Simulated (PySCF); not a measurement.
# A survey of 29Si NMR shifts

PySCF 2.14.0 with density-fitted response routines calculation with shielding tensors at PBE0/pcSseg-1 (GIAO) and GFN2-xTB geometry; rapidly exchanging positions averaged, gas phase, single conformer, no relativistic terms.

Shieldings were converted by a linear fit to measured shifts: 29Si (scatter 8.9 ppm rms, 25.8 ppm with the 6 outliers that the fit left out vs TMS, solution or neat liquid). A few per cent of atoms miss by over 2 rms, more outside the fitted compound classes.

Question: Give the 29Si shifts of `C[SiH2][Si@@H]([SiH3])[SiH2]C=O`, `N#CC[Si@@H](N[SiH3])[SiH2]N`, `[SiH3]O[SiH2]C[C@H]1C[SiH2]1`, `N#C[C@@H]1[SiH2]O[SiH2]C1=O`, `COC[Si@@H]1COC=C[C@@H]1F`, `C=C(O[SiH2][C@H](C)F)C(C)=O`, `CC(=O)/C=C(\C)O[SiH2]CF`.

Answer: 
```json
{"compound": "[CH3:1][SiH2:2][Si@@H:3]([SiH3:4])[SiH2:5][CH:6]=[O:7]", "environment": "Si5: silicon bonded to C, Si, 2 H", "δ (ppm)": "-55.4"}
{"compound": "[CH3:1][SiH2:2][Si@@H:3]([SiH3:4])[SiH2:5][CH:6]=[O:7]", "environment": "Si2: silicon bonded to C, Si, 2 H", "δ (ppm)": "-64.7"}
{"compound": "[CH3:1][SiH2:2][Si@@H:3]([SiH3:4])[SiH2:5][CH:6]=[O:7]", "environment": "Si4: silicon bonded to Si, 3 H", "δ (ppm)": "-97.4"}
{"compound": "[CH3:1][SiH2:2][Si@@H:3]([SiH3:4])[SiH2:5][CH:6]=[O:7]", "environment": "Si3: silicon bonded to 3 Si, H", "δ (ppm)": "-132.0"}
{"compound": "[N:1]#[C:2][CH2:3][Si@@H:4]([NH:5][SiH3:6])[SiH2:7][NH2:8]", "environment": "Si4: silicon bonded to C, N, Si, H", "δ (ppm)": "-26.8"}
{"compound": "[N:1]#[C:2][CH2:3][Si@@H:4]([NH:5][SiH3:6])[SiH2:7][NH2:8]", "environment": "Si7: silicon bonded to N, Si, 2 H", "δ (ppm)": "-46.5"}
{"compound": "[N:1]#[C:2][CH2:3][Si@@H:4]([NH:5][SiH3:6])[SiH2:7][NH2:8]", "environment": "Si6: silicon bonded to N, 3 H", "δ (ppm)": "-52.7"}
{"compound": "[SiH3:1][O:2][SiH2:3][CH2:4][C@H:5]1[CH2:6][SiH2:7]1", "environment": "Si3: silicon bonded to C, O, 2 H", "δ (ppm)": "-29.5"}
{"compound": "[SiH3:1][O:2][SiH2:3][CH2:4][C@H:5]1[CH2:6][SiH2:7]1", "environment": "Si1: silicon bonded to O, 3 H", "δ (ppm)": "-44.0"}
{"compound": "[SiH3:1][O:2][SiH2:3][CH2:4][C@H:5]1[CH2:6][SiH2:7]1", "environment": "Si7: silicon bonded to 2 C, 2 H, in a 3-membered ring", "δ (ppm)": "-128.8"}
{"compound": "[N:1]#[C:2][C@@H:3]1[SiH2:4][O:5][SiH2:6][C:7]1=[O:8]", "environment": "Si4: silicon bonded to C, O, 2 H, in a 5-membered ring", "δ (ppm)": "-13.8"}
{"compound": "[N:1]#[C:2][C@@H:3]1[SiH2:4][O:5][SiH2:6][C:7]1=[O:8]", "environment": "Si6: silicon bonded to C, O, 2 H, in a 5-membered ring", "δ (ppm)": "-43.7"}
{"compound": "COC[Si@@H]1COC=C[C@@H]1F", "environment": "silicon bonded to 3 C, H, in a 6-membered ring", "δ (ppm)": "-39.7"}
{"compound": "C=C(O[SiH2][C@H](C)F)C(C)=O", "environment": "silicon bonded to C, O, 2 H", "δ (ppm)": "-34.0"}
{"compound": "CC(=O)/C=C(\\C)O[SiH2]CF", "environment": "silicon bonded to C, O, 2 H", "δ (ppm)": "-29.6"}
```

Question: Match the shifts -22.2, -41.8, -72.7 ppm to `CO[Si@@H](F)[C@H]1C[C@@H]1CC=O`, `CC/C([SiH3])=C(/OC)C(=O)F`, `C=C1[C@@H](OCC)[C@H]1O[SiH2]F`.

Answer: -22.2: CO[Si@@H](F)[C@H]1C[C@@H]1CC=O (silicon bonded to C, F, O, H); -41.8: C=C1[C@@H](OCC)[C@H]1O[SiH2]F (silicon bonded to F, O, 2 H); -72.7: CC/C([SiH3])=C(/OC)C(=O)F (silicon bonded to C, 3 H).

Cost: 10 timed runs behind this (PBE0/pcSseg-1 NMR shielding; inputs of 13 to 21 atoms) took 29 s to 3.1 min of wall time each (median 83 s), on one thread of various Arm Neoverse and Intel Xeon processors (where recorded). Some hosts were shared with other jobs.
